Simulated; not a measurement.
Values are calculated unless marked as measured or tabulated.
Trend from Ac to Lr: ionisation energy by Delta-SCF between NIST ground configurations, and size. Code: a radial shooting solver on a logarithmic mesh with Libxc functionals. Model: Dirac Kohn-Sham, PBE, spin-unpolarised, spherical densities, point nucleus; open shells are shared between the two j in proportion to 2j + 1.

| species | configuration | configuration of the ion | IE (eV) | NIST (eV) | kind | r at 0.001 e/bohr^3 (bohr) |
|---|---|---|---|---|---|---|
| Ac | [Rn] 6d1 7s2 | [Rn] 7s2 | 5.109 | 5.380 | exp. | 5.55 |
| Th | [Rn] 6d2 7s2 | [Rn] 6d1 7s2 | 6.188 | 6.307 | exp. | 5.47 |
| Pa | [Rn] 5f2 6d1 7s2 | [Rn] 5f2 7s2 | 5.383 | 5.9 | semi-emp. | 5.43 |
| U | [Rn] 5f3 6d1 7s2 | [Rn] 5f3 7s2 | 5.402 | 6.194 | exp. | 5.37 |
| Np | [Rn] 5f4 6d1 7s2 | [Rn] 5f4 6d1 7s1 | 6.827 | 6.266 | exp. | 5.33 |
| Pu | [Rn] 5f6 7s2 | [Rn] 5f6 7s1 | 6.349 | 6.026 | exp. | 5.24 |
| Am | [Rn] 5f7 7s2 | [Rn] 5f7 7s1 | 6.413 | 5.974 | exp. | 5.19 |
| Cm | [Rn] 5f7 6d1 7s2 | [Rn] 5f7 7s2 | 5.217 | 5.992 | exp. | 5.22 |
| Bk | [Rn] 5f9 7s2 | [Rn] 5f9 7s1 | 6.547 | 6.198 | exp. | 5.12 |
| Cf | [Rn] 5f10 7s2 | [Rn] 5f10 7s1 | 6.616 | 6.282 | exp. | 5.08 |
| Es | [Rn] 5f11 7s2 | [Rn] 5f11 7s1 | 6.687 | 6.368 | exp. | 5.05 |
| Fm | [Rn] 5f12 7s2 | [Rn] 5f12 7s1 | 6.760 | 6.5 | semi-emp. | 5.01 |
| Md | [Rn] 5f13 7s2 | [Rn] 5f13 7s1 | 6.835 | 6.6 | semi-emp. | 4.98 |
| No | [Rn] 5f14 7s2 | [Rn] 5f14 7s1 | 6.913 | 6.626 | exp. | 4.95 |
| Lr | [Rn] 5f14 7s2 7p1 | [Rn] 5f14 7s2 | 4.007 | 4.96 | exp. | 5.25 |

Reference values: NIST Atomic Spectra Database (exp. = measured, semi-emp. = semi-empirical, theory = theoretical value adopted there). Spin polarisation and multiplet splitting are left out, so open shells lie too high by an amount that depends on their filling. Sharing an open shell by 2j + 1 raises it above the true ground level by a part of the spin-orbit splitting, which enters the differences from NIST.

Beside tabulated values, note that spin-unpolarised runs miss the spin-polarisation part of the exchange energy of open shells.

Cost: 30 timed runs behind this needed 0.19 to 0.24 s of wall time each (median 0.22 s), on one thread (processor not recorded).
